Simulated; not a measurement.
Reactions of `[SiH3][SiH2][SiH2][SiH3]`.

Calculated with an electronic-structure code (gas phase, PBE0-D4/def2-TZVP geometries, no zero-point term in ΔE). CCSD(T)/CBS is the MP2 limit (def2-TZVPP, def2-QZVPP) plus CCSD(T) − MP2 in def2-TZVPP, frozen cores. This one scheme is used for every species. Functionals use def2-TZVPP. def2 core potentials past Kr. For Ge, Mg, Sn outer-core shells are correlated without core-valence functions, which leaves a few kJ/mol of doubt a bond. Scalar relativity is left out up to krypton. Each species was taken in one conformer, which may not be the lowest.

| reaction | r2SCAN-D4 (kJ/mol) | MP2/CBS(def2) (kJ/mol) | HF/CBS(def2) (kJ/mol) |
| --- | --- | --- | --- |
| `[SiH3][SiH2][SiH2][SiH3]` + GeH₄ → `[SiH3][SiH2][GeH3]` + disilane | -6 | -10 | -15 |
| `[SiH3][SiH2][SiH2][SiH3]` + `[SiH3][SiH2][GeH2][SiH2][SiH3]` → `[SiH3][SiH2][SiH2][GeH2][SiH2][SiH3]` + trisilane | -1 | -2 | 4 |
| `[SiH3][SiH2][SiH2][SiH3]` + `BS[SiH3]` → `BS[SiH2][SiH2][SiH3]` + disilane | 2 | 2 | 7 |
| `[SiH3][SiH2][SiH2][SiH3]` + `COB(F)S` → `FB(S)[SiH2][SiH3]` + `CO[SiH2][SiH3]` | 84 | 78 | 74 |
| `[SiH3][SiH2][SiH2][SiH3]` + `SBS` → `[SiH3][SiH2]BS` + `[SiH3][SiH2]S` | 43 | 38 | 30 |
| `[SiH3][SiH2][SiH2][SiH3]` + `[CH3][Mg][OH]` → `[CH3][Mg][O][SiH3]` + trisilane | -108 | -120 | -149 |
| `[SiH3][SiH2][SiH2][SiH3]` + `[GeH3][SiH2][GeH3]` → `[SiH3][SiH2][SiH2][GeH2][SiH2][GeH3]` + SiH₄ | -22 | -34 | -10 |
| `[SiH3][SiH2][SiH2][SiH3]` + `NCF` → `FCN[SiH3]` + trisilane | -24 | -36 | -51 |
| `[SiH3][SiH2][SiH2][SiH3]` + `O=[CH][SnH3]` → `O=[C]([SiH3])[SnH3]` + trisilane | 23 | 19 | 19 |
| `[SiH3][SiH2][SiH2][SiH3]` + `[F][Al]1[CH]=[CH]1` → `[F][Al]1[CH]=[C]1[SiH3]` + trisilane | 1 | -9 | -16 |

**Question.** Give the CCSD(T)/CBS values in the same order. (Best estimate.)

**Answer.** The program gave: -9, -2, 2, 79, 38, -116, -28, -30, 22, -3 kJ/mol.

Largest T1 diagnostic: 0.016, for `O=[C]([SiH3])[SnH3]`.

Wall-clock times of runs on species here (5 to 20 atoms): PBE0-D4/def2-TZVPP single point (26 runs), 0.45 to 6 s each on 2 to 6 threads, plus one NVIDIA H100 GPU for 3 of the runs; PBE0-D4/def2-TZVP vibrational analysis (20 runs), 9 s to 5.1 min each on 2 to 4 threads. They ran on various AMD EPYC, Arm Neoverse and Intel Xeon processors (where recorded). Some hosts and some GPUs were shared, so the times are rough. The program was a development build.
